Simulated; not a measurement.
Spin states of diantimony, started from a rough parent molecule geometry. Each multiplicity (1, 3, 5) was relaxed separately from this start (or a copy with other small noise):

```xyz
2

Sb     1.2637    -0.0191    -0.0052
Sb    -1.2637     0.0191     0.0052
```

Charge 0. Energies are electronic, without zero-point terms. Only these multiplicities were tried. The multiplicity alone is fixed; the spatial state is the one that the search reached.

Question: Which multiplicity is lowest with CAM-B3LYP/def2-TZVP with def2 ECPs (unrestricted), and by how much?

Answer: Singlet < triplet < quintet. The singlet lies lowest; the triplet follows 28.1 kcal/mol above it.

```tsv
state	ΔE (kcal/mol)	<S²>	point group	bonding	Hessian
singlet	0.0	0.00	D∞h	same bonds	minimum
triplet	28.1	2.20	D∞h	same bonds	minimum
quintet	38.5	6.01	D∞h	same bonds	minimum
```

- singlet: Distances (Å): Sb1–Sb2 2.446.
- triplet: Distances (Å): Sb1–Sb2 2.664.
- quintet: Distances (Å): Sb1–Sb2 2.927.

Spin–orbit coupling is left out, which matters for heavy atoms.
triplet: <S²> is 2.20 against 2.00 for a pure state.
